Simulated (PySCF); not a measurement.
Orbital picture of RaP

PBEsol at R = 2.841 Å; PySCF, spin-free X2C with a Gaussian nucleus, basis sets Ra cc-pVTZ-X2C, P cc-pVTZ-DK. State: doublet, unpaired electrons π ↑. Only the outer orbitals are listed, counted within each symmetry.

```
spin  orbital  occ.  ε (eV)  on Ra (%)           main shells (%)
   α      17σ     1  -34.46         99                   99 Ra s
   α      10π     1  -16.65        100                  100 Ra p
   α      10π     1  -16.53        100                  100 Ra p
   α      18σ     1  -16.53         93                   93 Ra p
   α      19σ     1  -11.41          9                    91 P s
   α      11π     1   -4.25         17           82 P p, 13 Ra d
   α      20σ     1   -3.93         33   65 P p, 22 Ra s, 9 Ra d
   α      11π     1   -3.47         22           77 P p, 18 Ra d
   α      21σ     0   -2.53         90  71 Ra s, 15 Ra d, 10 P p
   α       5δ     0   -1.14         99                   95 Ra d
   α       5δ     0   -1.13        100                  100 Ra d
   β      17σ     1  -34.45         99                   99 Ra s
   β      10π     1  -16.62        100                  100 Ra p
   β      10π     1  -16.54        100                  100 Ra p
   β      18σ     1  -16.46         95                   95 Ra p
   β      19σ     1  -10.55          9                    91 P s
   β      20σ     1   -3.59         49           49 P p, 38 Ra s
   β      11π     1   -3.17         27           72 P p, 23 Ra d
   β      11π     0   -2.92         30           70 P p, 26 Ra d
   β      21σ     0   -2.50         78  54 Ra s, 22 P p, 20 Ra d
   β       5δ     0   -1.18        100                   99 Ra d
```

Task: Which are the highest filled and the lowest empty level, where do they sit, and how wide is the gap?

Result: Highest filled β 11π at -3.17 eV (in %: 72 P p, 23 Ra d); lowest empty β 11π at -2.92 eV (in %: 70 P p, 26 Ra d); the gap at PBEsol is 0.25 eV. Both belong to one degenerate shell, split only by its one-sided filling, so this is no excitation gap.

```json
{
  "bond order (Mayer)": "2.07",
  "⟨S²⟩": "0.798",
  "charge on Ra (Mulliken, basis-dependent)": "0.48",
  "charge on Ra (Löwdin, basis-dependent)": "0.12",
  "dipole moment (positive dipole means Ra(−)P(+))": "-7.87 D"
}
```

Spin–orbit coupling is left out, which matters for elements this heavy, above all for dissociation energies. The state was picked by a PBE0 search and need not be the measured ground state.
